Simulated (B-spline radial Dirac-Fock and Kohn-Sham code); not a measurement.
The computed values come from a B-spline atomic structure program: Dirac-Fock orbitals of the configuration average with a finite nucleus.

Q: This computed X-ray form factor belongs to an atom or ion in its tabulated ground configuration. Which?

```
sin θ/λ (Å⁻¹)      f₀
         0.05  11.998
          0.1  11.994
         0.15  11.986
          0.2  11.976
          0.4  11.904
          0.5  11.851
          1.2  11.193
          1.4  10.932
            6   4.928
```

A: Fr⁷⁵⁺, with 12 electrons in [Ne] 3s2. f₀ tends to the number of electrons as s goes to zero, which the first rows give only roughly, and the rate of fall reflects the nuclear charge, 87.

Q: This computed X-ray form factor belongs to an atom or ion in its tabulated ground configuration. Which?

| sin θ/λ (Å⁻¹) | f₀ |
| --- | --- |
| 0.1 | 36.886 |
| 0.15 | 36.744 |
| 0.4 | 35.247 |
| 0.5 | 34.326 |
| 0.8 | 30.817 |
| 1.2 | 25.516 |
| 1.6 | 20.829 |
| 1.8 | 18.910 |
| 3 | 11.576 |

A: Ra⁵¹⁺, with 37 electrons in [Kr] 4d1. f₀ tends to the number of electrons as s goes to zero, which the first rows give only roughly, and the rate of fall reflects the nuclear charge, 88.

Q: This computed X-ray form factor belongs to an atom or ion in its tabulated ground configuration. Which?

| sin θ/λ (Å⁻¹) | f₀ |
| --- | --- |
| 0.15 | 29.925 |
| 0.2 | 29.867 |
| 0.35 | 29.596 |
| 0.45 | 29.337 |
| 1 | 26.962 |
| 1.4 | 24.530 |
| 2 | 20.506 |
| 2.5 | 17.298 |
| 4 | 10.190 |

A: Lr⁷³⁺, with 30 electrons in [Ar] 3d10 4s2. f₀ tends to the number of electrons as s goes to zero, which the first rows give only roughly, and the rate of fall reflects the nuclear charge, 103.
